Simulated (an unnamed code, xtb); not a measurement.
One start, two levels: C4H12Si, drawn as CCC[SiH2]C.

```xyz
17

C      0.3402     1.1899    -0.8836
C     -0.3577     0.0259    -0.1784
Si     0.7983    -0.8007     1.0423
C     -0.0899    -2.2124     1.8794
C     -0.5954     1.8682    -1.8796
H      0.6702     1.9409    -0.1325
H      1.2351     0.8172    -1.4284
H     -0.6821    -0.7320    -0.9230
H     -1.2480     0.3935     0.3749
H      1.9761    -1.3173     0.3300
H      1.2244     0.1775     2.0538
H     -0.9790    -1.8229     2.4162
H      0.5943    -2.7022     2.6024
H     -0.4121    -2.9502     1.1162
H     -0.9214     1.1446    -2.6571
H     -0.0645     2.7076    -2.3761
H     -1.4884     2.2723    -1.3567
```
Charge 0, spin multiplicity 1.

With GFN2-xTB (xtb) the first stationary point (minimum) lies 13.64 kJ/mol below the start; the intended bonds are there; point group Cs.

**Question.** What does PBE0/def2-TZVP, restricted (unnamed code) give from the same start?

**Answer.** The same connectivity: the first stationary point (minimum) lies 10.03 kJ/mol below the start; the intended bonds are there; point group Cs.
Distances (Å): C1–C2 1.527, C1–C5 1.521, C1–H6 1.096, C1–H7 1.096, C2–Si3 1.879, C2–H8 1.097, C2–H9 1.097, Si3–C4 1.873, Si3–H10 1.493, Si3–H11 1.493, C4–H12 1.093, C4–H13 1.092, C4–H14 1.093, C5–H15 1.094 (the first ones only); angles (°): C2–C1–C5 113.2, C2–C1–H6 109.5, C2–C1–H7 109.5, C5–C1–H6 109.3, C5–C1–H7 109.3, H6–C1–H7 105.8, C1–C2–Si3 114.3, C1–C2–H8 109.9, C1–C2–H9 109.9, Si3–C2–H8 108.3, Si3–C2–H9 108.3, H8–C2–H9 105.8, C2–Si3–C4 112.0, C2–Si3–H10 109.2 (the first ones only). PBE0: Another start of this set ends 93.7 kJ/mol lower at this level (C[Si](C)(C)C; Td). Bonds are judged by distance (1.2 times the sum of covalent radii, 1.32 for bridging hydrogen, 1.5 where pieces are held stiffly; atoms across a flat four-ring of two O, N, S or halogen bridges, and doubly bridged s-block atoms, are not joined).
